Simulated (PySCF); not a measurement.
**Two-component Hartree-Fock for Hs⁸³⁺ (hassium, charge +83)**

Start: [Ar] 3d7; 3d3/2 filled at m_j = -3/2, -1/2, +1/2, +3/2; 3d5/2 filled at m_j = +1/2, +3/2, +5/2. Calculated with PySCF 2.14 in an even-tempered Gaussian basis (14 s from 36 bohr⁻², ratio 2.8; 13 p from 46 bohr⁻², ratio 2.8; 8 d from 46 bohr⁻², ratio 2.8; 3 f from 150 bohr⁻², ratio 3): generalised Hartree-Fock with the X2C-1e Hamiltonian and a Gaussian nucleus; one run each with spin-orbit coupling (SO) switched off, then screened by Boettger's factors.

```csv
spinor shell,electrons,"ε, spin-free (eV)","ε, screened SO (eV)",weight of nominal j (screened SO),"rms radius, screened SO (bohr)"
1s1/2,2,-181254.2,-181017.4,1.000,0.0116
2s1/2,2,-41771.7,-41692.5,1.000,0.0474
2p1/2,2,-33885.9,-40698.7,1.000,0.0389
2p3/2,4,-33885.9,-31810.4,1.000,0.0506
3s1/2,2,-15575.9,-15552.4,1.000,0.120
3p1/2,2,-13374.3,-15136.7,1.000,0.112
3d3/2,4,-12018.8,-12261.6,1.000,0.113
3d5/2,3,-12018.8,-11842.5,1.000,0.118
```

(1) Where does 3p3/2 lie, and what is the 3p spin-orbit splitting (screened SO)?

```json
{"quantity": "E (hartree)", "spin-free": "-34579.43243", "screened SO": "-34859.24824"}
{"quantity": "M_J", "spin-free": "9/2", "screened SO": "9/2"}
{"quantity": "⟨J²⟩", "spin-free": "24.750", "screened SO": "24.750"}
{"quantity": "⟨L²⟩", "spin-free": "12.000", "screened SO": "17.090"}
{"quantity": "⟨S²⟩", "spin-free": "3.750", "screened SO": "2.647"}
```

Each row is a mean over spinors that exchange with the open shell spreads, by up to 62.379 eV (3p3/2).

Breit and QED terms are absent; they matter most for the inner s and p1/2 levels.

Densities and radii are taken from the X2C orbitals without a picture-change correction, which distorts them close to the nucleus.

Without spin-orbit coupling the j labels of p, d and f shells carry no meaning; the spin-free column gives the mean over the occupied spinors of each nl shell.

Results:

(1) At -12811.1 eV, 2325.7 eV above 3p1/2.

Run times: of two timed runs behind this, the shorter needed 6.3 s of wall time and the longer 12 s, on one thread of Arm Neoverse V1. The hosts were shared, so the times are rough. Work shared with other runs, such as the integrals, isn't counted.
